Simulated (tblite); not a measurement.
Parent: `[CH3:1][c:2]1[cH:3][p:4][cH:5][p:6][cH:7]1`, C5H6P2.

The geometries are computed with GFN2-xTB (gas phase). One conformer each, not checked by frequencies here.

```json
{"coordinate of the parent": "C1–C2", "value": "1.504 Å"}
{"coordinate of the parent": "C2–C3", "value": "1.388 Å"}
{"coordinate of the parent": "C3–P4", "value": "1.730 Å"}
{"coordinate of the parent": "P4–C5", "value": "1.728 Å"}
{"coordinate of the parent": "C5–P6", "value": "1.726 Å"}
{"coordinate of the parent": "P6–C7", "value": "1.733 Å"}
{"coordinate of the parent": "C2–C7", "value": "1.384 Å"}
{"coordinate of the parent": "C1–C2–C3", "value": "116.9°"}
{"coordinate of the parent": "C1–C2–C7", "value": "118.6°"}
{"coordinate of the parent": "C3–C2–C7", "value": "124.5°"}
{"coordinate of the parent": "C2–C3–P4", "value": "129.3°"}
{"coordinate of the parent": "C3–P4–C5", "value": "103.0°"}
{"coordinate of the parent": "P4–C5–P6", "value": "130.9°"}
{"coordinate of the parent": "C5–P6–C7", "value": "103.1°"}
{"coordinate of the parent": "C2–C7–P6", "value": "129.2°"}
```

**Question.** How does the shared frame change in `[CH3:1][S:2][c:3]1[p:4][cH:5][p:6][cH:7][c:8]1[CH3:9]` with C1–S2–C3–P4 0°, C6H8P2S? Atoms pair as C1 = C9, C2 = C8, C3 = C7, P4 = P6, C5 = C5, P6 = P4, C7 = C3 (parent first).

**Answer.** 
```csv
parent,relative,value in the relative,change
C1–C2,C9–C8,1.501 Å,-0.003
C2–C3,C8–C7,1.381 Å,-0.007
C3–P4,C7–P6,1.736 Å,+0.006
P4–C5,P6–C5,1.724 Å,-0.004
C5–P6,C5–P4,1.722 Å,-0.004
P6–C7,P4–C3,1.753 Å,+0.020
C2–C7,C8–C3,1.402 Å,+0.018
C1–C2–C3,C9–C8–C7,117.9°,+1.0
C1–C2–C7,C9–C8–C3,117.4°,-1.2
C3–C2–C7,C7–C8–C3,124.7°,+0.2
C2–C3–P4,C8–C7–P6,130.4°,+1.1
C3–P4–C5,C7–P6–C5,102.1°,-0.9
P4–C5–P6,P6–C5–P4,132.0°,+1.1
C5–P6–C7,C5–P4–C3,103.3°,+0.2
C2–C7–P6,C8–C3–P4,127.6°,-1.6
```

Of the parent's bonds, P6–C7 changes most (+0.020 Å). Bonds of the relative outside the shared frame: C1–S2 1.809, S2–C3 1.771 Å.

One of the runs behind this, the GFN2-xTB geometry optimisation (13 atoms in its input), took 0.17 s of wall time on one thread of Arm Neoverse V1, with a peak memory of 0.17 GiB. The host was shared, so the time is rough.
